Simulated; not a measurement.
Consider the ligand exchange at the Si–N bond: `F[SiH2]NC[SiH3]` + `[SiH3]S` → `F[SiH2]S[SiH3]` + `NC[SiH3]`.

Computed with an electronic-structure code on PBE0-D4/def2-TZVP structures; ΔE is electronic, products minus reactants. CCSD(T)/CBS adds triple-zeta CCSD(T) − MP2 to the extrapolated MP2 energy (def2 sets, frozen cores). This one scheme is used for every species. DFT in def2-TZVPP. B3LYP here is the variant with VWN-RPA as its local correlation; programs differ in this. Each species was taken in one conformer, which may not be the lowest.

`F[SiH2]NC[SiH3]`:

Cartesian coordinates in Å:
```
F 0.710 -2.167 -1.525
Si 1.331 -0.777 -1.020
N 0.251 0.531 -1.042
C -0.868 0.786 -0.151
Si -0.752 0.070 1.595
H 1.763 -1.027 0.373
H 2.435 -0.447 -1.948
H 0.196 1.056 -1.901
H -1.819 0.427 -0.570
H -0.990 1.868 -0.009
H 0.437 0.588 2.320
H -1.987 0.507 2.299
H -0.707 -1.415 1.578
```

`[SiH3]S`:

```xyz
6

Si   -0.202    0.057    0.484
S     1.229   -0.529   -0.991
H    -0.418    1.526    0.485
H     0.388   -0.368    1.775
H    -1.509   -0.618    0.277
H     0.513   -0.067   -2.030
```

`F[SiH2]S[SiH3]`:

Z-matrix (Å, degrees):
```
Si
S 1 2.114
F 1 1.598 2 111.3
H 1 1.479 2 111.3 3 118.6
H 1 1.479 2 106.5 3 -118.1
Si 2 2.147 1 98.9 3 -64.8
H 6 1.482 2 110.8 1 88.6
H 6 1.485 2 109.5 1 -32.4
H 6 1.482 2 106.6 1 -152.0
```

`NC[SiH3]`:

```xyz
10

N    -1.311    0.682    0.330
C    -0.459   -0.497    0.222
Si    1.181   -0.038   -0.583
H    -0.888    1.379    0.930
H    -2.210    0.449    0.732
H    -0.946   -1.225   -0.436
H    -0.266   -1.021    1.172
H     1.815    1.071    0.185
H     0.981    0.410   -1.985
H     2.102   -1.209   -0.567
```

Is it downhill or uphill in electronic energy at CCSD(T)/CBS, and by how much? (An estimate is asked.)

The calculation gave: Nearly level: ΔE = -2.4 kJ/mol.

What do these levels give: B3LYP-D4, B2PLYP, HF/def2-TZVPP, SCS-MP2/def2-TZVPP, MP2/def2-QZVPP, SCS-MP2/def2-QZVPP? (Best estimate.)

The calculation gave: B3LYP-D4 0.6, B2PLYP -1.0, HF/def2-TZVPP 1.1, SCS-MP2/def2-TZVPP 0.0, MP2/def2-QZVPP -4.0, SCS-MP2/def2-QZVPP -1.5 kJ/mol.

Largest T1 diagnostic among the species: 0.012.

Wall times of runs on species here (6 to 13 atoms): PBE0-D4/def2-TZVPP single point (4 runs), 1.9 to 7.5 s each on 2 to 4 threads; CCSD(T)/def2-QZVPP single point, 13 s on one NVIDIA H100 GPU, with 2 threads; PBE0-D4/def2-TZVP relaxation (4 runs), 7.5 s to 2 min each on 2 to 4 threads; PBE0-D4/def2-TZVP vibrational analysis (3 runs), 28 s to 8.5 min each on 2 threads. They ran on Arm Neoverse V2 or Intel Xeon 6975P-C (where recorded). Some hosts and some GPUs were shared with other jobs. The program was a development build.
